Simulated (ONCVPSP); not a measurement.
actinium (Ac): one change to an ONCV potential, before and after

* Element: Ac (Z = 89)
* Generator: ONCVPSP 4.0.1
* Type: optimised norm-conserving Vanderbilt (ONCV)
* Functional: LDA (Perdew-Wang 92)
* Relativity: fully relativistic
* Frozen core: [Xe] 4f14 5d10
* Valence charge: 11
* Reference configuration: 6s2 6p6 6d1 7s1 (charge +1)
* Partial waves: 6s+7s: rc 2.60 bohr, ncon 4, nbas 9, qcut 5.4 1/bohr, 2 projectors; 6p: rc 2.20 bohr, ncon 4, nbas 8, qcut 4 1/bohr, 3 projectors, debl 0.5 Ha; 6d: rc 4.00 bohr, ncon 4, nbas 9, qcut 3.6 1/bohr, 2 projectors, debl 2.6 Ha; f scattering state at 0.34 Ha: rc 4.15 bohr, ncon 4, nbas 9, qcut 2.6 1/bohr, 1 projector
* Local potential: polynomial inside 1.45 bohr (lpopt 3, dvloc0 2 Ha)
* Core correction: Teter function fitted to the true core (icmod 2), fcfact 0.2

Open shells are filled in proportion to 2j + 1.

In the p channel the program set the typed energies aside and used -0.892, 0.250, 0.750 Ha (j = l + 1/2; the other j can differ). In the f channel the program set the typed energies aside and used -0.203 Ha (j = l + 1/2; the other j can differ).

Change: s: qcut 6.6; p: qcut 4.9; d: qcut 4.4; f: qcut 3.2.

Cutoffs: the cutoffs (Ha) at which the residual kinetic energy of the hardest occupied pseudo-wave falls to 1 and 0.1 mHa per electron; they do not see the model core or the augmentation charge, which bear on the density cutoff. Errors are all-electron minus pseudo energies relative to the spin-unpolarised reference configuration.

**Question.** Predict the effect on cutoff, ghosts and configuration errors.

**Answer.** The potential gets neither clearly harder nor softer (10 Ha and 39 Ha → 11 Ha and 15 Ha); of the 4 tests that both files solve, the error grows in 0 and shrinks in 3 by more than 15 % and 0.3 meV (median size 1.2 → 0.3 meV); the range in which the s phases agree widens (upper end 1.1 → 4.2); the range in which the d5/2 phases agree narrows (upper end 4.0 → 0.3); neither file shows a bound ghost.

```csv
quantity,base,changed
"cutoff, loose",10 Ha,11 Ha
"cutoff, tight",39 Ha,15 Ha
loose cutoff by channel,"s 9.0 Ha, p 10 Ha, d 3.9 Ha","s 11 Ha, p 9.9 Ha, d 4.3 Ha"
bound ghosts,none,none
GHOST(+) flags under 300 eV,"f7/2 at 24.6 eV, f5/2 at 25.1 eV, s at 31.2 eV, p3/2 at 146.3 eV, p1/2 at 260.2 eV","s at 33.9 eV, p3/2 at 136.1 eV, p1/2 at 247.4 eV"
"error for 6s2 6p6 6d1 7s2, meV [ΔE -6.45 eV]",-0.8,-0.3
"error for 6s2 6p6 6d1 7s0, meV [ΔE 11.51 eV]",-1.6,-0.4
"error for 6s2 6p6 6d0 7s0, meV [ΔE 28.72 eV]",+3.9,-3.1
"error for 6s2 6p6 6d1 7s1 7p1, meV [ΔE -3.59 eV]",-0.1,-0.1
s: phases at 2.64 bohr within 0.05 rad from the reference energy up to (Ha; the scan ends near 5),1.1,4.2
p3/2: phases at 2.23 bohr within 0.05 rad from the reference energy up to (Ha; the scan ends near 5),5.0,4.5
p1/2: phases at 2.23 bohr within 0.05 rad from the reference energy up to (Ha; the scan ends near 5),to the end of the scan,to the end of the scan
d5/2: phases at 4.06 bohr within 0.05 rad from the reference energy up to (Ha; the scan ends near 5),4.0,0.3
d3/2: phases at 4.06 bohr within 0.05 rad from the reference energy up to (Ha; the scan ends near 5),0.4,0.3
f7/2: phases at 4.20 bohr within 0.05 rad from the reference energy up to (Ha; the scan ends near 5),-0.1,-0.1
f5/2: phases at 4.20 bohr within 0.05 rad from the reference energy up to (Ha; the scan ends near 5),-0.1,-0.1
"rms error of d²Exc/dni dnj with the model core, mHa",3.40,3.57
```

Time and hardware: two timed runs behind this took 11 s of wall time each, on one thread (processor not recorded).
